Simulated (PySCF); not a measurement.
HO3S, SMILES O=[SH](=O)[O-], charge -1. Heavy atoms are numbered as in [SH:1](=[O:2])(=[O:3])[O-:4]. Hydrogens are named by the atom that carries them.

Geometry: B3LYP-D3(BJ)/def2-SVPD.

Level of theory: PBE/def2-TZVPD (PySCF).

Mulliken values depend strongly on the basis, most of all with diffuse functions as here. Atomic charges (e), one atom of each kind:

| atom | IAO | meta-Löwdin | Mulliken |
|---|---|---|---|
| S1 (SH) | 2.06 | [?] | 0.68 |
| O2 | -0.97 | [?] | -0.56 |
| H on S1 | -0.13 | [?] | 0.01 |

Task: What belongs in the gaps? (The exact figures need the calculation; the answer reports its results.)

Result: 
- S1 (SH), meta-Löwdin: 1.82
- O2, meta-Löwdin: -0.90
- H on S1, meta-Löwdin: -0.13
